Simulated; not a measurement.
Program: an electronic-structure code.

The input (input.yaml):

```yaml
crystal:
  periodic: [false, false, false]
  atoms:
    - { symbol: Si, position_ang: [-0.151468, -0.02854, 0.136199] }
    - { symbol: "N", position_ang: [-0.029777, 0.312656, 1.843697] }
    - { symbol: C, position_ang: [-1.249583, 0.325603, 2.693718] }
    - { symbol: H, position_ang: [-2.120573, 0.587937, 2.05707] }
    - { symbol: H, position_ang: [-1.457546, -0.655258, 3.191388] }
    - { symbol: H, position_ang: [-1.158868, 1.090444, 3.498635] }
    - { symbol: C, position_ang: [1.208511, -0.045357, 2.58213] }
    - { symbol: H, position_ang: [1.182231, -1.069193, 3.034176] }
    - { symbol: H, position_ang: [2.070556, 0.005194, 1.884228] }
    - { symbol: H, position_ang: [1.389987, 0.675618, 3.41129] }
    - { symbol: O, position_ang: [1.275836, 0.573786, -0.606153] }
    - { symbol: H, position_ang: [1.520337, -0.20287, -1.244676] }
    - { symbol: O, position_ang: [-1.641492, 0.742313, -0.247708] }
    - { symbol: H, position_ang: [-1.798088, 0.472133, -1.232793] }
    - { symbol: O, position_ang: [-0.12738, -1.67261, -0.447916] }
    - { symbol: C, position_ang: [-1.160084, -2.487528, 0.202822] }
    - { symbol: H, position_ang: [-0.992673, -2.628827, 1.301961] }
    - { symbol: H, position_ang: [-2.199661, -2.086287, 0.078713] }
    - { symbol: H, position_ang: [-1.136464, -3.497915, -0.267383] }
basis:
  gaussian: { orbitals: STO-3G }
hamiltonian:
  xc: pbe
  dispersion: d4
md:
  timestep: 0.5
  n_steps: 25
  ensemble: nvt_langevin
  temperature: 2000.0
  initial_velocities: maxwell_boltzmann
  seed: 299521
  temperature_schedule: [{ n_steps: 500, end_temperature: 100.0 }]
```

Command:

```bash
$ dft run input.yaml --threads 1 --pin off --max-ram 2048MiB --backend cpu --events-out ev --progress --plain --runs-dir out
```

**Question.** What happens when this is run?

**Answer.** The input was rejected before any iteration.

```
Error: invalid value for `md.temperature_schedule`: takes 500 steps (the sum of its n_steps), more than the run's md.n_steps: 25 — raise that, or shorten the schedule
```

Run time: the PBE-D4/STO-3G dynamics run behind this (19 atoms in its input) lasted 0.02 s of wall time on one thread of Arm Neoverse V2. The host was shared, so the time is rough. The program was a development build.
